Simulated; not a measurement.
The numbers below are computed, except where a source is named.
All-electron atom: Ts in [Rn] 5f14 6d9.5 7s2 7p5.5 (fractional occupations, a model configuration). Code: a radial shooting solver on a logarithmic mesh with Libxc functionals. Model: scalar-relativistic Kohn-Sham, r2SCAN, spin-unpolarised, spherical densities, finite nucleus; meta-GGA in the generalised Kohn-Sham scheme; Fermi nuclear charge, rms radius 6.13 fm (estimated from 0.836 A^(1/3) + 0.57 fm).

Radial electron density D(r) = 4 pi r^2 rho(r):

```
   r/bohr * D(r) (the largest magnitude, 248, reaches the edge; | marks zero)
 0.001114 |                     *
 0.001296 |                        *
 0.001521 |                           *
 0.001785 |                              *
 0.002095 |                                 *
 0.002439 |                                    *
 0.002862 |                                      *
 0.003359 |                                        *
 0.003941 |                                         *
 0.004588 |                                          *
 0.005385 |                                         *
 0.006319 |                                       *
 0.007415 |                                     *
 0.008633 |                                   *
  0.01013 |                                  *
  0.01189 |                                  *
  0.01395 |                                    *
  0.01637 |                                        *
  0.01906 |                                             *
  0.02237 |                                                  *
  0.02625 |                                                      *
   0.0308 |                                                      *
  0.03586 |                                                   *
  0.04208 |                                              *
  0.04938 |                                           *
  0.05795 |                                            *
  0.06746 |                                                 *
  0.07917 |                                                      *
   0.0929 |                                                     *
    0.109 |                                               *
   0.1269 |                                        *
   0.1489 |                                     *
   0.1748 |                                         *
   0.2051 |                                           *
   0.2388 |                                     *
   0.2802 |                           *
   0.3288 |                   *
   0.3859 |                 *
   0.4528 |                  *
   0.5272 |                 *
   0.6186 |             *
    0.726 |         *
    0.852 |       *
   0.9918 |     *
    1.164 |    *
    1.366 |  *
    1.603 | *
    1.866 | *
     2.19 |*
     2.57 |*
    3.016 |*
    3.511 *
     4.12 *
    4.835 *
    5.673 *
    6.605 *
    7.751 *
    9.096 *
```

D(r) has 5 maxima, at r = 0.00448, 0.0287, 0.0851, 0.199, 0.453 bohr, and minima at 0.0112, 0.0514, 0.144, 0.371 bohr, inside which lie 1.76, 10.41, 30.25, 62.68 electrons.

Cost: the run behind this took 0.21 s (wall time) on one thread (processor not recorded).
